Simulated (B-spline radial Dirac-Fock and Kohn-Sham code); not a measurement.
# How core holes in Nd decay

System: neutral neodymium, configuration [Xe] 4f4 5d2 (not the ground configuration).

Level of theory: independent-particle rates on relativistic LDA orbitals of the hole state (multipoles up to L = 3, Coulomb Auger matrix elements, transition energies from Dirac-Fock); a B-spline atomic structure program.

Partial widths are in eV. Coster-Kronig decay leaves a hole in the same principal shell; its rates are the weakest part of the model, often 1.5 to 2.5 times too large and more for N holes. Holes without an open Auger channel, or with an unreliable SCF state, are not listed.

```
      hole  radiative   Auger  Coster-Kronig  total  fluorescence yield  lifetime (fs)
    K (1s)       15.5    1.33              0   16.9               0.921         0.0390
   L1 (2s)      0.290    1.65           2.25   4.20              0.0691          0.157
L2 (2p1/2)      0.484    2.50          0.608   3.59               0.135          0.183
L3 (2p3/2)      0.452    2.92              0   3.37               0.134          0.195
   M1 (3s)    0.00898   0.615           12.5   13.1            0.000685         0.0502
M2 (3p1/2)    0.00908   0.691           5.97   6.67             0.00136         0.0987
M3 (3p3/2)    0.00919   0.746           6.08   6.84             0.00134         0.0963
M4 (3d3/2)    0.00271   0.831          0.170   1.00             0.00270          0.656
M5 (3d5/2)    0.00254   0.848              0  0.850             0.00299          0.774
   N1 (4s)   0.000264  0.0816           9.18   9.26            2.85e-05         0.0710
N2 (4p1/2)   0.000542  0.0832           5.57   5.66            9.58e-05          0.116
N3 (4p3/2)   0.000407  0.0868           5.18   5.26            7.73e-05          0.125
N4 (4d3/2)   0.000136  0.0975          0.851  0.949            0.000143          0.694
N5 (4d5/2)   0.000126   0.102          0.850  0.952            0.000132          0.692
```

Values without a named source are computed, but for edge energies of neutral atoms, which are taken from tables.
